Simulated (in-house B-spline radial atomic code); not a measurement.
Orbital energies and mean radii along the 43-electron series, configuration 1s2 2s2 2p6 3s2 3p6 3d10 4s2 4p6 4d3/2(4) 4d5/2(3). The effective charge is n√(-2ε), a non-relativistic measure. Computed with a radial B-spline atomic code at the basis-set limit: Dirac-Hartree-Fock, jj configuration that fills j = l - 1/2 first, finite nuclei.

For ions that NIST doesn't list, the configuration is carried over from the isoelectronic series.

| ion | Z | energy of 3d3/2 (Eh) | mean radius of 3d3/2 (bohr) | energy of 4p1/2 (Eh) | mean radius of 4p1/2 (bohr) | energy of 4p3/2 (Eh) | mean radius of 4p3/2 (bohr) | energy of 3p3/2 (Eh) | mean radius of 3p3/2 (bohr) | effective charge of 3d3/2 |
| --- | --- | --- | --- | --- | --- | --- | --- | --- | --- | --- |
| Lr60+ | 103 | -313.82 | 0.11464 | -182.35 | 0.24433 | -161.74 | 0.27426 | -338.04 | 0.13386 | 75.158 |
| Rf61+ | 104 | -322.61 | 0.11318 | -188.29 | 0.24034 | -166.5 | 0.27064 | -347.17 | 0.13223 | 76.203 |
| Db62+ | 105 | -331.52 | 0.11176 | -194.37 | 0.23643 | -171.34 | 0.2671 | -356.43 | 0.13064 | 77.249 |
| Sg63+ | 106 | -340.56 | 0.11037 | -200.58 | 0.2326 | -176.26 | 0.26365 | -365.82 | 0.12909 | 78.295 |
| Bh64+ | 107 | -349.74 | 0.109 | -206.93 | 0.22883 | -181.24 | 0.26027 | -375.35 | 0.12756 | 79.343 |
| Hs65+ | 108 | -359.04 | 0.10767 | -213.43 | 0.22513 | -186.3 | 0.25698 | -385 | 0.12607 | 80.391 |
| Mt66+ | 109 | -368.47 | 0.10636 | -220.08 | 0.2215 | -191.43 | 0.25376 | -394.79 | 0.12461 | 81.44 |
| Ds67+ | 110 | -378.03 | 0.10508 | -226.88 | 0.21793 | -196.64 | 0.25061 | -404.71 | 0.12317 | 82.49 |
| Rg68+ | 111 | -387.72 | 0.10383 | -233.84 | 0.21441 | -201.92 | 0.24753 | -414.76 | 0.12176 | 83.541 |
| Cn69+ | 112 | -397.55 | 0.10259 | -240.96 | 0.21095 | -207.27 | 0.24451 | -424.95 | 0.12039 | 84.592 |
| Fl71+ | 114 | -417.59 | 0.10021 | -255.73 | 0.20419 | -218.19 | 0.23868 | -445.72 | 0.11771 | 86.698 |
| Mc72+ | 115 | -427.81 | 0.099046 | -263.38 | 0.20088 | -223.77 | 0.23586 | -456.31 | 0.1164 | 87.753 |
| Lv73+ | 116 | -438.16 | 0.097909 | -271.23 | 0.19761 | -229.42 | 0.2331 | -467.03 | 0.11513 | 88.808 |
| Ts74+ | 117 | -448.65 | 0.096792 | -279.27 | 0.19439 | -235.15 | 0.23039 | -477.89 | 0.11387 | 89.864 |
| Og75+ | 118 | -459.26 | 0.095697 | -287.51 | 0.1912 | -240.95 | 0.22774 | -488.88 | 0.11264 | 90.922 |

(1) How does the screening of 3d3/2 change?

Results:

(1) Z less the effective charge goes from 27.84 at Z = 103 to 27.08 at Z = 118.

Timing: 15 timed runs behind this took 0.35 to 0.59 s of wall time each (median 0.55 s), on one thread (processor not recorded).
